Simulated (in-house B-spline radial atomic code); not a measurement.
Orbital energies and mean radii along the 101-electron series, configuration [Rn] 5f14 6d1. The effective charge is n√(-2ε), a non-relativistic measure. Computed with an all-electron radial atomic-structure program (B-spline basis): Dirac-Hartree-Fock, average of the configuration, finite nuclei.

For ions that NIST doesn't list, the configuration is carried over from the isoelectronic series.

| ion | Z | energy of 6p1/2 (Eh) | mean radius of 6p1/2 (bohr) | energy of 6s1/2 (Eh) | mean radius of 6s1/2 (bohr) | energy of 5f5/2 (Eh) | mean radius of 5f5/2 (bohr) | effective charge of 6p1/2 |
| --- | --- | --- | --- | --- | --- | --- | --- | --- |
| Rg10+ | 111 | -9.0821 | 0.9925 | -10.688 | 0.94199 | -8.4688 | 0.70874 | 25.572 |
| Cn11+ | 112 | -10.128 | 0.96319 | -11.798 | 0.91693 | -9.5971 | 0.68881 | 27.005 |
| Fl13+ | 114 | -12.365 | 0.90923 | -14.164 | 0.87026 | -11.996 | 0.65289 | 29.837 |
| Mc14+ | 115 | -13.556 | 0.8843 | -15.419 | 0.84846 | -13.266 | 0.63662 | 31.241 |
| Lv15+ | 116 | ? | ? | ? | ? | ? | ? | ? |
| Ts16+ | 117 | ? | ? | ? | ? | ? | ? | ? |
| Og17+ | 118 | -17.426 | 0.81632 | -19.478 | 0.78845 | -17.345 | 0.59316 | 35.421 |

Task: Fill in the row of Lv15+.

Result: energy of 6p1/2 (Eh): -14.796; mean radius of 6p1/2 (bohr): 0.86058; energy of 6s1/2 (Eh): -16.722; mean radius of 6s1/2 (bohr): 0.82762; energy of 5f5/2 (Eh): -14.581; mean radius of 5f5/2 (bohr): 0.62129; effective charge of 6p1/2: 32.639.

Task: Fill in the row of Ts16+.

Result: energy of 6p1/2 (Eh): -16.085; mean radius of 6p1/2 (bohr): 0.83795; energy of 6s1/2 (Eh): -18.075; mean radius of 6s1/2 (bohr): 0.80763; energy of 5f5/2 (Eh): -15.941; mean radius of 5f5/2 (bohr): 0.60684; effective charge of 6p1/2: 34.031.

Task: How does the screening of 6p1/2 change?

Result: Z less the effective charge goes from 85.43 at Z = 111 to 82.58 at Z = 118.

Run times: 7 timed runs behind this took 1.1 to 2.6 s of wall time each (median 1.8 s), on one thread (processor not recorded).
